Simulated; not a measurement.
Results of a calculation; reference values are marked as such.
Correlation energies from several functionals, in hartree. Species: Rf3+ [Rn] 5f14 7s1; Ba+ [Xe] 6s1. Code: a radial shooting solver on a logarithmic mesh with Libxc functionals. Model: non-relativistic Kohn-Sham, PBE, spin-polarised, spherical densities, point nucleus. Every spin shell is full or empty, so the densities are truly spherical. Functionals are evaluated on that one density, not self-consistently.

functional	Rf3+	Ba+
PW92	-11.073	-5.3203
VWN5	-11.116	-5.3430
PZ	-11.088	-5.3209
Wigner	-5.4874	-2.9144
PBE	-6.6661	-2.9866
PBEsol	-7.4154	-3.3757
LYP	-5.6730	-2.8078
P86	-7.4560	-3.3917
PW91	-7.1318	-3.2262
OP (B88)	-5.5972	-2.7271
revTPSS	-6.7051	-3.0214
SCAN	-6.7328	-2.9877
r2SCAN	-6.7341	-3.0069
B95	-8.3685	-3.6661
Tao-Mo	-6.5494	-2.8890

Run times: of two timed runs behind this, the shorter needed 0.24 s of wall time and the longer 0.38 s, on one thread (processor not recorded).
